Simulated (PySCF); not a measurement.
# What settings do to a single point of Ce(amd)3

The sound run of Ce(amd)3 (singlet in the valence; each metal's 4f electrons, 1 of them, lie in its core potential, out of spins and levels) uses PySCF 2.14.0, RKS r2SCAN, Ce lcecp-1-SVP with ECP47, N def2-SVP, C def2-SVP, H def2-SVP; non-relativistic Hamiltonian with scalar-relativistic core potentials where named; density fitting; no spin-orbit coupling, grid (50, 194), threshold 1e-8 Eh and 55 cycles, at the relaxed geometry:

```xyz
19

Ce    0.0000    0.0000    0.0000
N     2.2550    0.0000    1.1416
N     2.2550    0.0000   -1.1416
C     2.9297    0.0000    0.0000
H     4.0421    0.0000    0.0000
H     2.8428    0.0000    1.9689
H     2.8428    0.0000   -1.9689
N    -1.1275    1.9528    1.1416
N    -1.1275    1.9528   -1.1416
C    -1.4649    2.5372    0.0000
H    -2.0210    3.5005    0.0000
H    -1.4214    2.4619    1.9689
H    -1.4214    2.4619   -1.9689
N    -1.1275   -1.9528    1.1416
N    -1.1275   -1.9528   -1.1416
C    -1.4648   -2.5372    0.0000
H    -2.0210   -3.5005    0.0000
H    -1.4214   -2.4620    1.9689
H    -1.4214   -2.4620   -1.9689
```

There Ce1 has a Mulliken charge of 1.15 e and the dipole about the centre of mass is 0.00 D. Each run below changes one thing and starts from free metal ions and neutral atoms unless it says otherwise; with 55 cycles, smearing, a level shift and second-order steps follow where DIIS fails, and their cycles count. Energy shifts count from the sound run. On f atoms grids over 110 angular points are at least (60, 302).

```csv
change,outcome,cycles,energy shift (eV),largest force component (eV/Å),charge on Ce1 (e),dipole about the centre of mass (D)
all coordinates × 1.12,converged,9,7.28,3.22,1.32,0.00
"grid (99, 590)",converged,9,-0.0098,0.03,1.15,0.00
"charge changed by +1, spin kept, limit 78 cycles",refused,–,–,–,–,–
threshold 1e-05,converged,6,0.0001,0.01,1.15,0.00
cycle limit 5,not converged,5,–,–,–,–
```

Q: How does the run with this change end: start from a density of up to 30 smeared cycles (not counted)?

A: outcome converged, cycles 7, energy shift (eV) 0.0000, largest force component (eV/Å) 0.00, charge on Ce1 (e) 1.15, dipole about the centre of mass (D) 0.00.

Forces carry noise of the integration grid, about 0.01 to 0.03 eV/Å.

No frequency check is given that shows the relaxed geometry to be a minimum. An lcecp potential fixes the number of 4f electrons, so in runs with it no electron can move into or out of that shell.

Cost: 7 of the runs behind this (PySCF; inputs of 19 atoms; 1 unconverged or failed) lasted 7.2 s to 1.9 min of wall time each (median 18 s), on 4 threads of Arm Neoverse V1. The hosts were shared with other jobs.
